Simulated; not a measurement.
Program: an electronic-structure code.

Input file:

```yaml
crystal:
  periodic: [false, false, false]
  atoms:
    - { symbol: S, position_ang: [-1.264526, 1.203638, -1.834682] }
    - { symbol: B, position_ang: [-0.367694, 0.425539, -0.588356] }
    - { symbol: Si, position_ang: [1.294327, 0.558045, 0.417655] }
    - { symbol: Si, position_ang: [-0.200008, -1.041477, 0.681965] }
    - { symbol: H, position_ang: [-2.349915, 0.367663, -1.910423] }
    - { symbol: H, position_ang: [1.441757, 1.589606, 1.423157] }
    - { symbol: H, position_ang: [2.554079, 0.295227, -0.246257] }
    - { symbol: H, position_ang: [-1.05502, -1.061707, 1.850598] }
    - { symbol: H, position_ang: [0.035599, -2.382834, 0.189243] }
basis:
  gaussian: { orbitals: STO-3G }
hamiltonian:
  xc: r2scan
neb:
  order_check: false
  images: 5
  f_tol: 0.05
  max_iterations: 8
  initial_path: idpp
  final_atoms:
    - { symbol: S, position_ang: [-1.8304552, 0.52861184, -1.66731341] }
    - { symbol: B, position_ang: [-0.607972, 0.12283393, -0.52509769] }
    - { symbol: Si, position_ang: [1.10437071, 0.53533533, 0.30601784] }
    - { symbol: Si, position_ang: [-0.15566388, -1.19464506, 0.83571978] }
    - { symbol: H, position_ang: [-1.28865249, 1.66691526, -2.20880649] }
    - { symbol: H, position_ang: [1.2061255, 1.68240422, 1.18421197] }
    - { symbol: H, position_ang: [2.32110801, 0.36045484, -0.45965919] }
    - { symbol: H, position_ang: [-0.89123746, -1.21686552, 2.08283577] }
    - { symbol: H, position_ang: [0.23097581, -2.53134483, 0.43499141] }
  relax_end_points: true
```

Launched with:

```bash
$ dft run input.yaml --threads 1 --pin off --max-ram 2048MiB --backend cpu --events-out ev --progress --plain --runs-dir out
```

Q: What does the program answer?

A: The program refused the input.

```
Error: invalid value for `basis.gaussian`: such a run doesn't read neb.relax_end_points; remove what it names
```

The r2SCAN/STO-3G path search behind this (9 atoms in its input) lasted 0.01 s of wall time on one thread of Arm Neoverse V1. The host was shared, and the program was a development build.
